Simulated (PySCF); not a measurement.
GeFCl₂Br, SMILES [F][Ge]([Cl])([Cl])[Br]. Geometry optimised at B3LYP-D3(BJ)/def2-SVP.

**Question.** Give the equilibrium geometry at B3LYP-D3(BJ)/def2-SVP (PySCF confirms it by a frequency run) as bond lengths and angles, and its point group. (An estimate is asked for; the answer gives what the named calculation found.)

**Answer.** point group Cs.
Atoms: F1 Ge2 Cl3 Cl4 Br5. Bonds (Å): F1–Ge2 1.728, Ge2–Cl3 2.137, Ge2–Cl4 2.137, Ge2–Br5 2.282. Bond angles (°): F1–Ge2–Cl3 107.4, F1–Ge2–Cl4 107.4, F1–Ge2–Br5 108.3, Cl3–Ge2–Cl4 110.6, Cl3–Ge2–Br5 111.5, Cl4–Ge2–Br5 111.5.
Charge 0, spin multiplicity 1.
